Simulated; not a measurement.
Task: Neutral actinium: order these configurations by energy. Method: non-relativistic Kohn-Sham, PBE, spin-polarised, spherical densities, point nucleus; computed with a radial shooting solver on a logarithmic mesh with Libxc functionals. Open shells are filled with parallel spins first. [Rn] 5f1 6d1 7s1; [Rn] 5f1 6d2; [Rn] 5f1 7s2; [Rn] 6d1 7s1 7p1; [Rn] 6d1 7s2; [Rn] 6d2 7p1; [Rn] 6d2 7s1; [Rn] 6d3; [Rn] 7s2 7p1.

Result: From the lowest, in eV above it: [Rn] 6d2 7s1 0.000; [Rn] 5f1 6d1 7s1 0.026; [Rn] 5f1 7s2 0.030; [Rn] 6d3 0.221; [Rn] 5f1 6d2 0.737; [Rn] 6d1 7s2 0.813; [Rn] 6d2 7p1 1.825; [Rn] 6d1 7s1 7p1 2.142; [Rn] 7s2 7p1 3.559.

Run times: 9 timed runs behind this needed 0.32 to 5.3 s of wall time each (median 0.34 s), on one thread (processor not recorded).
